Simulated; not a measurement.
Ce30+, 28 electrons, occupied as [Ne] 3s2 3p4 3d10 4f2 (not the ground configuration). All-electron calculation, Dirac Kohn-Sham, HCTH/407, spin-unpolarised, spherical densities, point nucleus; open shells are shared between the two j in proportion to 2j + 1. Program: a radial shooting solver on a logarithmic mesh with Libxc functionals.

Unscreened Slater integrals over Kohn-Sham orbitals (eV). Large and small components are both included. Empty in this configuration: 4s1/2.

F0(4f7/2,4f7/2): 47.045
F2(4f7/2,4f7/2): 25.587
F4(4f7/2,4f7/2): 16.884
F6(4f7/2,4f7/2): 12.418
F0(4f7/2,4f5/2): 47.124
F2(4f7/2,4f5/2): 25.613
F4(4f7/2,4f5/2): 16.897
G2(4f7/2,4f5/2): 25.519
G4(4f7/2,4f5/2): 16.837
G6(4f7/2,4f5/2): 12.383
F0(4f7/2,3d5/2): 57.785
F2(4f7/2,3d5/2): 19.609
F4(4f7/2,3d5/2): 10.606
G1(4f7/2,3d5/2): 17.689
G3(4f7/2,3d5/2): 10.537
G5(4f7/2,3d5/2): 7.3281
F0(4f7/2,3d3/2): 57.857
F2(4f7/2,3d3/2): 19.312
G3(4f7/2,3d3/2): 10.229
G5(4f7/2,3d3/2): 7.1129
F0(4f7/2,4s1/2): 45.322
G3(4f7/2,4s1/2): 15.642
F0(4f5/2,4f5/2): 47.203
F2(4f5/2,4f5/2): 25.640
F4(4f5/2,4f5/2): 16.910
F0(4f5/2,3d5/2): 57.987
F2(4f5/2,3d5/2): 19.766
F4(4f5/2,3d5/2): 10.715
G1(4f5/2,3d5/2): 17.728
G3(4f5/2,3d5/2): 10.559
G5(4f5/2,3d5/2): 7.3432
F0(4f5/2,3d3/2): 58.061
F2(4f5/2,3d3/2): 19.469
G1(4f5/2,3d3/2): 17.446
G3(4f5/2,3d3/2): 10.378
F0(4f5/2,4s1/2): 45.389
G3(4f5/2,4s1/2): 15.608
F0(3d5/2,3d5/2): 101.50
F2(3d5/2,3d5/2): 51.763
F4(3d5/2,3d5/2): 33.309
F0(3d5/2,3d3/2): 102.21
F2(3d5/2,3d3/2): 52.001
G2(3d5/2,3d3/2): 51.484
G4(3d5/2,3d3/2): 33.121
F0(3d5/2,4s1/2): 55.878
G2(3d5/2,4s1/2): 5.2629
F0(3d3/2,3d3/2): 102.95
F2(3d3/2,3d3/2): 52.265
F0(3d3/2,4s1/2): 56.017
G2(3d3/2,4s1/2): 5.2239
F0(4s1/2,4s1/2): 44.469

Cost: the calculation behind this took 0.15 s of wall time on one thread (processor not recorded).
